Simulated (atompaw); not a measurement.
## Building the PAW (atompaw) potential for potassium (PBE, scalar-relativistic).

The input file (atompaw 4.2.0.5):

```
K 19
GGA-PBE scalarrelativistic loggrid 1500 logderivrange -5 5 251
4 4 3 0 0 0
4 0 0
4 1 0
3 2 0
0 0 0
c
c
v
v
c
v
v
v
2
3.00 2.30 2.70 1.70
n
n
y
3.8
n
custom rrkj vanderbiltortho sinc
3 0 troulliermartins
2.00
1.95
1.45
3.00
3.00
3.00
PWSCFOUT
UPFDX 0.0125d0 UPFXMIN -7.d0 UPFZMESH 19.d0
END
```

Command:

```bash
atompaw < K.input > K.log
```

Resulting log (summary file):

```
[... start of the log left out ...]
   Valence                  :     -112.61783715399000

 PAW parameters:
       lmax =            2
         rc =    3.0079984060674043
        irc =         1095
   rc_shape =    2.3023308941319285
    rc_vloc =    2.7073097614732218
    rc_core =    1.7059920484038669
   Vloc: Norm-conserving Troullier-Martins with l= 3;e=   0.0000E+00
   Projector type: RRKJ pseudization + Vanderbilt ortho.
   Sinc^2 compensation charge shape zeroed at   2.3023E+00

 Number of basis functions     6
 No.   n  nodes  l      Energy         Cp coeff         Occ
  1    3    2    0   -0.3046692E+01  0.1293278E+02  0.2000000E+01
  2    4    3    0   -0.4566946E+00  0.1783031E+02  0.0000000E+00
  3    3    1    1   -0.1828947E+01 -0.9728892E+00  0.6000000E+01
  4    4    2    1   -0.2756972E+00  0.2329471E+02  0.0000000E+00
  5    3    0    2   -0.2799666E+00  0.9287474E+02  0.0000000E+00
  6  999    1    2    0.3800000E+01 -0.6779020E-01  0.0000000E+00

 Eigenvalues of overlap operator (in the basis of projectors):
    1       -1.36455643E-01
    2        1.17040285E-02
    3        5.15374144E-01
    4        1.20620166E+01
    5        2.90280695E+03
    6        9.09376071E+05

The overlap operator has at least one negative eigenvalue!
It might be not positive definite...
Program is stopping.
This probably means that your projectors are too similar
or that your PAW basis is incomplete.
Advice: try to change your input parameters (f.i. : reference energies).
```

The run stopped because the overlap operator built from these waves and projectors is not positive definite.

The run took about 3.6 s on one core of a shared server CPU.
